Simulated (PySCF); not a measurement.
One of the candidates below gave these computed data.

All candidates are C4H5Cl2F.

- Polarisability: 82.7 au [B3LYP/def2-SVPD]
- UV, strongest line: among the 6 lowest singlet transitions: S2 at 6.30 eV (197 nm, f = 0.207) [TDDFT B3LYP/def2-SVPD]
- UV, first state: lowest singlet excitation: 6.22 eV (199 nm, f = 0.000) [TDDFT B3LYP/def2-SVPD]
- Dipole: 3.32 D [B3LYP/def2-SVPD]
- Rotational structure: rotational constants A, B, C: 2.641, 0.831, 0.702 GHz [PBE0-D3(BJ)/def2-SVP]

Electronic properties: PySCF, gas phase, density fitting. Levels stand in brackets. One conformer (not necessarily the lowest) at the PBE0-D3(BJ)/def2-SVP geometry, without solvent, vibrations or thermal averaging.

**Question.** Which candidate is it?
A. `FC/C=C/C(Cl)Cl`
B. `FC/C=C\C(Cl)Cl`
C. `F[C@@H]1C[C@H]1C(Cl)Cl`

**Answer.** A. It is `FC/C=C/C(Cl)Cl`. Numbering: `[F:1][CH2:2]/[CH:3]=[CH:4]/[CH:5]([Cl:6])[Cl:7]`. Its formula, C4H5Cl2F, gives 1 degree of unsaturation: 0 rings and 1 π bond in the structure found. S1 is mainly HOMO→LUMO+1 (weight 0.95); the largest Löwdin shares of the orbital it empties are 0.29 on an alkene CH carbon, 0.28 on an alkene CH carbon and 0.13 on each of 2 atoms of one kind (alkyl chlorine), of the orbital it fills 0.33 on each of 2 atoms of one kind (alkyl chlorine) and 0.26 on the CHCl2 carbon. The optimised geometry has point group Cs and is an asymmetric top.

The others, at the same levels:
- `F[C@@H]1C[C@H]1C(Cl)Cl` fails: its computed lowest singlet excitation is 6.65 eV (186 nm, f = 0.004) (against 6.22 eV), strongest line among the 6 lowest singlet transitions is S5 at 7.41 eV (167 nm, f = 0.043) (against S2 at 6.30 eV) and static isotropic polarisability is 76.3 au (against 82.7 au).
- `FC/C=C\C(Cl)Cl` fails: its computed lowest singlet excitation is 5.80 eV (214 nm, f = 0.137) (against 6.22 eV), static isotropic polarisability is 78.7 au (against 82.7 au) and rotational constant A is 2.215 GHz (against 2.641 GHz).

Each candidate is one conformer, not necessarily the lowest. The conformers computed, where there is a choice (atom-mapped SMILES and torsion angles):
- `[F:1][CH2:2]/[CH:3]=[CH:4]/[CH:5]([Cl:6])[Cl:7]`: F1–C2–C3–C4 0°, C3–C4–C5–Cl6 -119°
- `[F:1][C@@H:2]1[CH2:3][C@H:4]1[CH:5]([Cl:6])[Cl:7]`: C3–C4–C5–Cl6 -81°
- `[F:1][CH2:2]/[CH:3]=[CH:4]\[CH:5]([Cl:6])[Cl:7]`: F1–C2–C3–C4 155°, C3–C4–C5–Cl6 54°

Wall times with 12 atoms in the input: TDDFT B3LYP/def2-SVPD (3 runs), 64 to 72 s each; PBE0-D3(BJ)/def2-SVP geometry optimisation (2 runs), 74 s to 3.8 min each. They ran on one thread (processor not recorded). Each time covers all that its run computed.
